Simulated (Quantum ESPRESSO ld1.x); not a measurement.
Question: These are the eigenvalues of the occupied orbitals of an atom or ion with whole-number occupations (eV). Calculated with ld1.x of Quantum ESPRESSO 7.5: scalar-relativistic Kohn-Sham, LDA (Slater exchange, Perdew-Wang correlation), spin-polarised, spherical densities, point nucleus.

| orbital | eigenvalue |
|---|---|
| 1s down | -110000 |
| 1s up | -110000 |
| 2s up | -20413.6 |
| 2s down | -20413.6 |
| 2p up | -17084.2 |
| 2p down | -17084.2 |
| 3s up | -5129.16 |
| 3s down | -5129.09 |
| 3p up | -4200.19 |
| 3p down | -4200.12 |
| 3d up | -3367.98 |
| 3d down | -3367.93 |
| 4s up | -1302.04 |
| 4s down | -1301.99 |
| 4p up | -998.417 |
| 4p down | -998.369 |
| 4d up | -684.176 |
| 4d down | -684.124 |
| 4f up | -347.461 |
| 4f down | -347.387 |
| 5s up | -301.240 |
| 5s down | -300.986 |
| 5p up | -208.548 |
| 5p down | -208.210 |
| 5d up | -109.253 |
| 5d down | -108.812 |
| 6s up | -65.7257 |
| 6s down | -65.1980 |
| 6p up | -43.2818 |
| 6p down | -42.8374 |
| 5f up | -23.1686 |

Which element is it, and in what charge state? The configuration may be excited. Open shells, if any, are filled with parallel spins first.

Answer: Z = 90, thorium, charge +3: Th3+ in [Rn] 5f1. The list shows which subshells hold electrons but not how many an open one holds; the 1s level, -4042.4 hartree, gives Z - s = 89.9 by -(Z - s)^2/2, which with screening and relativity narrows Z to a few neighbours, and the depths of the outer levels then fix element, charge and occupations together.

Run time: the run behind this needed 1 s of wall time on one thread of Intel Xeon at 2.6 GHz. The host was shared, so the time is rough.
